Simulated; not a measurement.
All-electron atom: Ir V in [Xe] 4f14 5d5.

All-electron calculation, Dirac Kohn-Sham, LDA (Slater exchange, Perdew-Wang correlation), spin-unpolarised, spherical densities, finite nucleus; open shells are shared between the two j in proportion to 2j + 1; Fermi nuclear charge, rms radius 5.4032 fm. Program: a radial shooting solver on a logarithmic mesh with Libxc functionals.

Energy parts (hartree):
part                       energy
total                 -17840.6839
kinetic                20313.7605
electron-nucleus      -44647.6423
Hartree                 6830.3474
exchange-correlation    -337.1494

Orbitals (lengths in bohr, moments of r in powers of bohr; <r^-3> diverges for s and p1/2):
orbital,occ.,eigenvalue (hartree),<r^-3>,<r^4>,small-component weight
1s1/2,2,-2791.803,-,4.825e-07,8.49e-02
2s1/2,2,-489.5511,-,0.00007101,1.94e-02
2p1/2,2,-469.3204,-,0.00004237,1.95e-02
2p3/2,4,-409.5761,18740,0.00006398,1.74e-02
3s1/2,2,-115.8160,-,0.002601,6.43e-03
3p1/2,2,-106.6969,-,0.002275,6.38e-03
3p3/2,4,-93.61841,4307,0.003085,5.79e-03
3d3/2,4,-78.27973,750.0,0.002063,5.68e-03
3d5/2,6,-75.45063,628.5,0.002262,5.52e-03
4s1/2,2,-26.05070,-,0.05958,2.16e-03
4p1/2,2,-22.19779,-,0.06410,2.07e-03
4p3/2,4,-19.09518,1023,0.08669,1.84e-03
4d3/2,4,-12.75234,158.3,0.1065,1.64e-03
4d5/2,6,-12.17619,129.7,0.1169,1.58e-03
5s1/2,2,-5.31989,-,1.627,5.30e-04
4f5/2,6,-4.09692,25.81,0.2505,1.20e-03
5p1/2,2,-4.09215,-,2.314,4.53e-04
4f7/2,8,-3.98187,24.56,0.2659,1.17e-03
5p3/2,4,-3.57250,169.2,3.234,3.88e-04
5d3/2,2,-1.89954,16.51,9.629,2.36e-04
5d5/2,3,-1.84069,13.35,10.65,2.24e-04

The highest occupied level is 5d5/2 at -50.088 eV. For comparison, the ionisation energy in NIST's Atomic Spectra Database is 57 eV (theoretical). In exact Kohn-Sham theory the highest level is minus the ionisation energy, but local and semilocal functionals leave it too shallow, through self-interaction and a potential that decays too fast; potentials with the right tail come closer. Summed over all electrons, <r^2> = 33.19 bohr^2, which gives a Langevin (diamagnetic) susceptibility term of -26.3 x 10^-6 cm^3/mol. The density falls to 0.001 e/bohr^3 at r = 3.17 bohr. The electron density at the nucleus is 1.813e+06 e/bohr^3.

Beside tabulated values, note that spin-unpolarised runs miss the spin-polarisation part of the exchange energy of open shells.

Cost: the calculation behind this took 0.17 s on one thread (processor not recorded).
